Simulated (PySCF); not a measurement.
# Dipole response of Th+ (thorium, charge +1)

[Rn] 6d1 7s2, 2D determinant. Calculation: PySCF 2.14, in ANO-RCC-VTZP (9s8p6d4f2g1h, 120 functions); scalar relativity by spin-free X2C-1e. Coupled (time-dependent) response in atomic units; α is the mean over directions. The basis has no added diffuse functions, which lowers α and C₆.

| method | mean α (bohr³) | α xx, yy, zz | C₆ (like pair) | S(−4) |
| --- | --- | --- | --- | --- |
| UHF | 105.4 | 101.6, 101.6, 113.1 | 1552 | 4060 |

S(−4) is the Cauchy moment in α(ω) = α(0) + S(−4) ω² + …

Spin-orbit coupling is absent.

α(iu) at UHF:

```
u (hartree)  α(iu) (bohr³)
          0          105.4
     0.0500          96.42
      0.100          77.93
      0.200          46.65
      0.300          30.13
      0.500          16.63
      0.750          10.42
       1.00          7.412
       1.50          4.432
       2.00          3.003
       3.00          1.693
       5.00         0.7845
```

A single London oscillator, α(iu) = α/(1 + u²/ω²), gives C₆ = (3/4) ω α². Matching the computed C₆ needs ω = 4 × 1552 / (3 × 105.4²) = 0.186 hartree.

For an ion, C₆ is the dispersion term alone; charge-induced terms of lower order in 1/R come first.

The components differ because the open shell of this determinant is not spherical; for a pure term their mean is the scalar polarisability.

Spin-orbit coupling, absent here, splits the open shell strongly. ⟨S²⟩ = 0.92 against 0.75 shows spin contamination.
